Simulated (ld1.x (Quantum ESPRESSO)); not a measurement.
Building the PAW potential for Es (LDA (PZ), scalar-relativistic).

The input file (ld1.x (Quantum ESPRESSO) 7.5):

```
&input
   title='Es', zed=99., rel=1, dft='PZ', iswitch=3,
   config='[Rn] 5f11 6d0 7s2 7p0',
   nld=4, rlderiv=3.15, eminld=-6.0, emaxld=5.0, deld=0.02
 /
 &inputp
   pseudotype=3, lpaw=.true., tm=.true., lloc=-1, rcloc=2.65,
   nlcc=.true., new_core_ps=.true.,
   which_augfun='PSQ', rmatch_augfun_nc=.true.,
   file_pseudopw='Es.UPF', file_wfcaegen='ae.wfc', file_wfcncgen='nc.wfc', file_beta='beta', file_chi='chi', file_wfcusgen='us.wfc'
 /
8
6S  1  0   2.00   0.00  1.65  1.80  0.0
7S  2  0   2.00   0.00  1.65  1.80  0.0
6P  2  1   6.00   0.00  2.15  2.35  0.0
7P  3  1   0.00   0.00  2.15  2.35  0.0
6D  3  2   0.00   0.00  2.10  2.90  0.0
6D  3  2   0.00   2.30  2.10  2.90  0.0
5F  4  3  11.00   0.00  0.85  1.05  0.0
5F  4  3   0.00   0.50  0.85  1.05  0.0
 &test
   configts(1)='5f11 6s2 6p6 6d0 7s2 7p0'
 /
```

Command:

```bash
ld1.x < Es.in > Es.out
```

The program printed (shortened: banner, matrices, multipoles, cross overlaps and the repeated all-electron block are left out):

```
[... start of the log left out ...]
     s(5P/5P) =  1.000000  <r> =   0.6547  <r2> =    0.4812  r(max) =   0.6172
     s(4D/4D) =  1.000000  <r> =   0.3199  <r2> =    0.1176  r(max) =   0.2952
     s(6S/6S) =  1.000000  <r> =   1.2745  <r2> =    1.8176  r(max) =   1.1530
     s(5D/5D) =  1.000000  <r> =   0.7578  <r2> =    0.6524  r(max) =   0.6907
     s(4F/4F) =  1.000000  <r> =   0.3101  <r2> =    0.1118  r(max) =   0.2541
     s(6P/6P) =  1.000000  <r> =   1.6357  <r2> =    3.0300  r(max) =   1.4260
     s(5F/5F) =  1.000000  <r> =   1.1631  <r2> =    1.7134  r(max) =   0.8436
     s(6D/6D) =  1.000000  <r> =   3.9020  <r2> =   19.5700  r(max) =   2.4106
     s(7S/7S) =  1.000000  <r> =   3.8386  <r2> =   16.7887  r(max) =   3.2136
     s(7P/7P) =  1.000000  <r> =   6.1805  <r2> =   44.2996  r(max) =   4.9773

     ------------------------ End of All-electron run ------------------------

     --------------------- Generating PAW atomic setup --------------------

      Generating local potential from pseudized AE potential:
      Matching radius rcloc =   2.6500

      Local pseudo, rcloc= 2.664 Estimated cut-off energy=     3.52 Ry

      Computing core charge for nlcc:

       r > 0.83 : true rho core
      Core charge pseudized with two Bessel functions
      Integrated core pseudo-charge :  31.14
      Wfc-us  6S rcutus= 1.786  Estimated cut-off energy=    16.81 Ry
      Wfc-us  7S rcutus= 1.786  Estimated cut-off energy=    31.74 Ry
      Wfc-us  6P rcutus= 2.351  Estimated cut-off energy=    15.23 Ry
           1        1298        1297   99.971000593373006

 %%%%%%%%%%%%%%%%%%%%%%%%%%%%%%%%%%%%%%%%%%%%%%%%%%%%%%%%%%%%%%%%%%%%%%%%%%%%%%
     Error in routine compute_chi (1):
     n is too large
 %%%%%%%%%%%%%%%%%%%%%%%%%%%%%%%%%%%%%%%%%%%%%%%%%%%%%%%%%%%%%%%%%%%%%%%%%%%%%%

     stopping ...
```

The run stopped because near the origin the numerical χ = (ε − T − V_loc)φ did not join its small-r series within 0.05 bohr.

The run took about 0.18 s on one core of a shared server CPU.
